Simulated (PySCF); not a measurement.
# A survey of $^{17}$O NMR shifts

PySCF calculation with shielding tensors at PBE0/pcSseg-1 (GIAO) and structure optimised with GFN2-xTB; single conformer, averaged over atoms made equivalent by symmetry, fast rotation or ring inversion, relativity neglected, no solvent.

Shieldings were converted by a linear fit to measured shifts: $^{17}$O (scatter 10.7 ppm rms, 12.2 ppm with the 3 outliers that the fit left out vs liquid water, solution or neat liquid). Occasional misses reach two or three times the rms, and more in compound classes unlike the fitted ones.

Give the $^{17}$O shifts of `C[SiH2][Si@H]([SiH2]O)[SiH2]C=O`, `CC(C)[C@@H]1CCC=C[S@@]1=O`, `C[S@@](=O)[C@H]1CCC2(CC2)C1`, `C[S@@](=O)[C@H]1[C@@H]2CCCC[C@@H]21`, `C[Si@@H]1C=C(C=O)[Si@@H]1[SiH3]`, `CCO[Si@@H]1[SiH2][SiH2][Si@H]1O`.

Results:


```
                                                    compound                 environment  δ (ppm)
 [CH3:1][SiH2:2][Si@H:3]([SiH2:4][OH:5])[SiH2:6][CH:7]=[O:8]         O8: carbonyl oxygen    776.1
 [CH3:1][SiH2:2][Si@H:3]([SiH2:4][OH:5])[SiH2:6][CH:7]=[O:8]  O5: oxygen bonded to Si, H    -24.2
                                   CC(C)[C@@H]1CCC=C[S@@]1=O                  S=O oxygen     18.8
                                 C[S@@](=O)[C@H]1CCC2(CC2)C1                  S=O oxygen      9.2
                         C[S@@](=O)[C@H]1[C@@H]2CCCC[C@@H]21                  S=O oxygen     24.0
                             C[Si@@H]1C=C(C=O)[Si@@H]1[SiH3]             aldehyde oxygen    605.6
[CH3:1][CH2:2][O:3][Si@@H:4]1[SiH2:5][SiH2:6][Si@H:7]1[OH:8]  O8: oxygen bonded to Si, H    -30.8
[CH3:1][CH2:2][O:3][Si@@H:4]1[SiH2:5][SiH2:6][Si@H:7]1[OH:8]  O3: oxygen bonded to C, Si    -31.2
```

Run times: 6 timed runs behind this (PBE0/pcSseg-1 NMR shielding; inputs of 18 to 24 atoms) took 50 s to 2.8 min of wall time each (median 75 s), on one thread of various Arm Neoverse and Intel Xeon processors (where recorded). Some hosts were shared with other jobs.
